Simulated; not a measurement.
Reactions of AlH₇SiSn, SMILES `[SiH3][AlH][SnH3]`.

Computed with an electronic-structure code on PBE0-D4/def2-TZVP structures; ΔE is electronic, products minus reactants. CCSD(T)/CBS is the MP2 limit (def2-TZVPP, def2-QZVPP) plus CCSD(T) − MP2 in def2-TZVPP, frozen cores. This one scheme is used for every species, atoms too. Open shells (•) are unrestricted, without spin–orbit coupling. Spin–orbit coupling would lower the free atoms: a little for Al, Si; strongly for Sn. def2 core potentials past Kr. For Br, Ge, Se, Sn, Te outer-core shells are correlated without core-valence functions, so the limit isn't a true one: a few kJ/mol of doubt a bond, and 10 to 20 or more in all where bonds break to atoms. Scalar relativity is left out up to krypton. Each species was taken in one conformer, which may not be the lowest. Close contacts that the SMILES don't draw, and that count in the energies: H···Al 2.01 Å in `[AlH2][S][AlH][SiH3]`.

```tsv
reaction	CCSD/CBS(def2) (eV)	HF/CBS(def2) (eV)	MP2/CBS(def2) (eV)	CCSD(T)/CBS(def2) (eV)
`[SiH3][AlH][SnH3]` + `[AlH2][SH]` → `[AlH2][S][AlH][SiH3]` + `[SnH4]`	-0.80	-0.68	-0.91	-0.86
`[SiH3][AlH][SnH3]` + HBr → `[SiH3][AlH][Br]` + `[SnH4]`	-1.27	-1.48	-1.30	-1.26
`[SiH3][AlH][SnH3]` + H₂ → `[AlH2][SiH3]` + `[SnH4]`	0.32	0.01	0.44	0.37
`[SiH3][AlH][SnH3]` + `CSS` → `CS[S][SnH3]` + `[AlH2][SiH3]`	-0.12	-0.16	-0.20	-0.14
`[SiH3][AlH][SnH3]` → Al• + 7 H• + Si• + Sn•	25.36	19.07	24.81	25.57
`[SiH3][AlH][SnH3]` + `C[SeH]` → `C[Se][SnH3]` + `[AlH2][SiH3]`	-0.27	-0.35	-0.34	-0.27
`[SiH3][AlH][SnH3]` + `[SiH3]C[SeH]` → `[SeH][SnH3]` + `[SiH3][CH2][AlH][SiH3]`	-0.93	-1.02	-0.97	-0.92
`[SiH3][AlH][SnH3]` + `C[SiH3]` → `C[SiH2][AlH][SnH3]` + SiH₄	0.05	0.08	0.03	0.04
`[SiH3][AlH][SnH3]` + `F[SiH2]C(F)S` → `F[SiH2][CH](F)[SnH3]` + `[SiH3][AlH][SH]`	-0.94	-0.96	-0.97	-0.93
`[SiH3][AlH][SnH3]` + `C[Te][GeH3]` → `C[Te][AlH][SiH3]` + `[GeH3][SnH3]`	-0.67	-0.61	-0.72	-0.69
```

Largest T1 diagnostic: 0.018, for Al•.

Wall-clock times of runs on species here (2 to 13 atoms): PBE0-D4/def2-TZVPP single point (24 runs), 0.05 to 8.5 s each; PBE0-D4/def2-TZVP vibrational analysis (19 runs), 0.15 s to 4.4 min each. They ran on 2 to 4 threads of various AMD EPYC, Arm Neoverse and Intel Xeon processors (where recorded). Some hosts were shared, so the times are rough. The program was a development build.
